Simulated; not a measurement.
Two members of one family (Methyldiphenylsulfonium salts), computed with an electronic-structure code in the gas phase. The two geometries come from different levels. Binding counts from free atoms in the multiplicity of their measured ground term, without zero-point energy. A dash marks a value that wasn't run or was left out as unsound. The structures are stationary points that may keep the symmetry of their start. Remarks come from the PBE and PBE0 runs and from stability tests at other levels; not every state was tested. HOMO above LUMO (over both spins in singlets and doublets, within one spin in higher multiplets; at PBE or PBE0), or a gap under 0.15 eV within one spin, warns that the state may not be the lowest or that an electron is smeared out.

First: methyldiphenylsulfonium chloride (singlet, charge 0, r2SCAN-D4/def2-SVP geometry).

```xyz
28

C     0.237   -0.097    2.598
S    -0.915   -0.555    1.264
C    -0.795    1.114    0.418
C     0.378    1.619   -0.155
C     0.365    2.893   -0.726
C    -0.811    3.654   -0.727
C    -1.978    3.140   -0.158
C    -1.973    1.863    0.416
C     0.052   -1.455    0.034
C    -0.375   -1.362   -1.294
C     0.325   -2.063   -2.280
C     1.443   -2.828   -1.938
C     1.853   -2.910   -0.602
C     1.149   -2.237    0.399
H     1.227    0.112    2.168
H     0.229   -0.954    3.284
H    -0.184    0.811    3.050
H     1.292    1.018   -0.172
H     1.277    3.295   -1.178
H    -0.816    4.650   -1.179
H    -2.899    3.730   -0.163
H    -2.885    1.448    0.861
H    -1.239   -0.746   -1.560
H    -0.011   -2.007   -3.319
H     1.991   -3.371   -2.712
H     2.716   -3.523   -0.328
H     1.399   -2.369    1.453
Cl   -1.050   -2.870    2.546
```

| level | HOMO (eV) | LUMO (eV) | gap (eV) | vertical IE (eV) | vertical triplet (eV) | binding per atom (eV) |
| --- | --- | --- | --- | --- | --- | --- |
| PBE-D4/def2-SVP | -4.33 | -2.06 | 2.27 | 7.46 | 3.50 | 4.96 |
| PBE-D4/def2-TZVP | -4.85 | -2.24 | 2.60 | – | – | 4.90 |
| r2SCAN-D4/def2-TZVP | -5.10 | -2.11 | 2.99 | – | – | 4.76 |
| PBE0-D4/def2-SVP | -5.55 | -1.25 | 4.30 | 7.67 | 3.97 | 4.86 |
| PBE0-D4/def2-TZVP | -6.04 | -1.40 | 4.63 | – | – | 4.80 |

Remarks: gap within one spin near zero at PBE or PBE0 (triplet).

Second: methyldiphenylsulfonium hydroxide (singlet, charge 0, PBE0-D4/def2-SVP geometry).

Cartesian coordinates in Å:
```
C 2.151 -1.454 0.318
S 0.986 -0.912 -0.956
C -0.498 -1.284 0.203
C -0.757 -0.659 1.426
C -1.842 -1.062 2.202
C -2.680 -2.088 1.757
C -2.427 -2.709 0.537
C -1.335 -2.306 -0.236
C 0.689 0.862 -0.839
C -0.598 1.333 -1.096
C -0.851 2.701 -1.040
C 0.167 3.590 -0.702
C 1.451 3.108 -0.448
C 1.724 1.745 -0.536
H 2.304 -0.633 1.030
H 3.079 -1.698 -0.206
H 1.705 -2.313 0.833
H -0.119 0.159 1.773
H -2.041 -0.571 3.158
H -3.533 -2.399 2.365
H -3.083 -3.510 0.183
H -1.129 -2.790 -1.196
H -1.405 0.634 -1.327
H -1.857 3.072 -1.254
H -0.037 4.663 -0.645
H 2.257 3.802 -0.197
H 2.736 1.356 -0.432
O 2.619 -0.492 -1.910
H 2.324 -0.147 -2.763
```

Question: Estimate the same table for the second.

Answer: 
```tsv
level	HOMO (eV)	LUMO (eV)	gap (eV)	vertical IE (eV)	vertical triplet (eV)	binding per atom (eV)
PBE-D4/def2-SVP	-4.48	-1.46	3.01	7.21	3.55	4.93
PBE-D4/def2-TZVP	-4.82	-1.62	3.20	–	–	4.89
r2SCAN-D4/def2-TZVP	-5.04	-1.47	3.56	–	–	4.74
PBE0-D4/def2-SVP	-5.80	-0.63	5.16	7.42	3.86	4.83
PBE0-D4/def2-TZVP	-6.05	-0.77	5.28	–	–	4.78
```

Remarks: gap within one spin near zero at PBE or PBE0 (triplet).

Wall times: PBE-D4/def2-TZVP single point (2 runs, 28 to 29 atoms), 16 to 18 s each; PBE-D4/def2-SVP single point (7 runs, 28 to 29 atoms), 5.5 to 47 s each; r2SCAN-D4/def2-TZVP single point (2 runs, 28 to 29 atoms), 26 to 38 s each; PBE0-D4/def2-SVP single point (8 runs, 28 to 29 atoms), 12 to 68 s each; PBE0-D4/def2-TZVP single point (2 runs, 28 to 29 atoms), 43 to 61 s each; r2SCAN-D4/def2-SVP relaxation (28 atoms), 64 s; PBE0-D4/def2-SVP relaxation (29 atoms), 4.2 min. They ran on 4 threads of Arm Neoverse V2. Launch command: `dft run in.yaml --threads 4 --pin off --events-out ev --progress --plain --max-ram 6963MiB`. Each time covers all that its run computed. The hosts were shared, and the program was a development build.
